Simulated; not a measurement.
A set of 12 reactions (redistribution), with CCSD(T)/CBS values in kJ/mol:

| reaction | ΔE |
| --- | --- |
| `O[SiH2]C[Si](O)(F)F` + `F[SiH](Cl)Cl` → `O[SiH2][SiH](F)Cl` + `O[Si](F)(F)CCl` | 220.2 |
| `NB(N)CO` + `CB(O)O` → `NB(N)O` + `CB(O)CO` | 25.5 |
| `B[SiH2]C=N` + `N[SiH2]CCl` → `N=C[SiH2][SiH2]N` + `BCCl` | -29.7 |
| `PBSP` + `C#CC=[Se]` → `C#CBP` + `PSC=[Se]` | 35.0 |
| `N[SiH2]C[SeH]` + `OCBCl` → `N[SiH2]CBCl` + `OC[SeH]` | -23.7 |
| `CB(C)N[SiH3]` + `[SiH3]C[SiH2]Cl` → `CB(C)C[SiH3]` + `[SiH3]N[SiH2]Cl` | 46.9 |
| `[OH][GaH][GaH2]` + `C[Si](C)(F)C#N` → `N#[C][GaH][OH]` + `C[Si](C)(F)[GaH2]` | 46.3 |
| `OB(O)O[SiH3]` + `[OH][Al-]1([F])[O]C(C(F)(F)F)=CC(C(F)(F)F)=[O+]1` → `O[B-]1(O)OC(C(F)(F)F)=CC(C(F)(F)F)=[O+]1` + `[OH][Al]([F])[O][SiH3]` | 146.8 |
| `N[SiH](Cl)[GeH3]` + `FBOC(F)(F)F` → `FC(F)(F)[O][GeH3]` + `N[SiH](Cl)BF` | 140.1 |
| `OB(O)O[SiH3]` + `C[O][Sn]([F])([F])[F]` → `COB(O)O[SiH3]` + `[OH][Sn]([F])([F])[F]` | 9.4 |
| `COB[SiH2][SiH3]` + `CB(O)S` → `OB(S)[SiH2][SiH3]` + `CBOC` | -5.1 |
| `NB(N)Br` + `C[O][Sn][NH2]` → `COB(N)Br` + `[NH2][Sn][NH2]` | 4.9 |

Program: an electronic-structure code. Geometries: PBE0-D4/def2-TZVP. ΔE: electronic, gas phase. CCSD(T)/CBS adds triple-zeta CCSD(T) − MP2 to the extrapolated MP2 energy (def2 sets, frozen cores). This one scheme is used for every species. DFT in def2-TZVPP. B3LYP here is the variant with VWN-RPA as its local correlation; programs differ in this. def2 core potentials past Kr. For Br, Ga, Ge, Se, Sn outer-core shells are correlated without core-valence functions, which leaves a few kJ/mol of doubt a bond. Scalar relativity is left out up to krypton. One conformer a species, not always the lowest.

(1) Give the mean, mean absolute and largest difference (level minus CCSD(T)/CBS, kJ/mol) for: PBE-D4, r2SCAN-D4, PBE0-D4, B3LYP-D4, ωB97X-V, B2PLYP, PBE, B3LYP, HF/def2-TZVPP, CCSD/def2-TZVPP, HF/def2-QZVPP, SCS-MP2/def2-QZVPP, MP2/CBS(def2), CCSD/CBS(def2). (Best estimate.)

The largest T1 diagnostic in the set is 0.017, for `C#CBP` (customary mark 0.02).

CCSD(T)/CBS is a level of theory with its own doubt, and the functionals carry their triple-zeta basis error, so these figures describe this set and don't rank the functionals.

Answers

(1) The program gave:
```tsv
level	mean	mean absolute	largest
PBE-D4	-2.6	4.5	-19.7
r2SCAN-D4	-0.4	1.8	-5.4
PBE0-D4	-1.1	2.4	-9.5
B3LYP-D4	-0.8	3.2	-8.9
ωB97X-V	-1.6	1.9	-8.1
B2PLYP	-0.4	1.7	-3.6
PBE	-2.5	4.6	-22.1
B3LYP	-0.7	3.6	-12.7
HF/def2-TZVPP	1.0	5.5	28.3
CCSD/def2-TZVPP	-0.2	1.6	4.5
HF/def2-QZVPP	1.1	5.9	30.0
SCS-MP2/def2-QZVPP	-0.3	1.6	-6.6
MP2/CBS(def2)	0.6	2.4	13.5
CCSD/CBS(def2)	0.5	1.1	5.2
```

Wall-clock times of runs on species here (5 to 19 atoms): PBE-D4/def2-TZVPP single point (47 runs), 1.2 to 7 s each on 2 to 11 threads, plus one NVIDIA H100 GPU for 5 of the runs; r2SCAN-D4/def2-TZVPP single point (47 runs), 2.1 to 11 s each on 2 to 11 threads, plus one NVIDIA H100 GPU for 5 of the runs; MP2/def2-QZVPP single point (45 runs), 3.4 to 52 s each on 2 to 11 threads, plus one NVIDIA H100 GPU for 6 of the runs; PBE0-D4/def2-TZVP vibrational analysis (34 runs), 48 s to 4.9 min each on 2 to 4 threads, plus one NVIDIA H100 GPU for one of the runs. They ran on various AMD EPYC, Arm Neoverse and Intel Xeon processors (where recorded). Some hosts and some GPUs were shared with other jobs. The program was a development build.
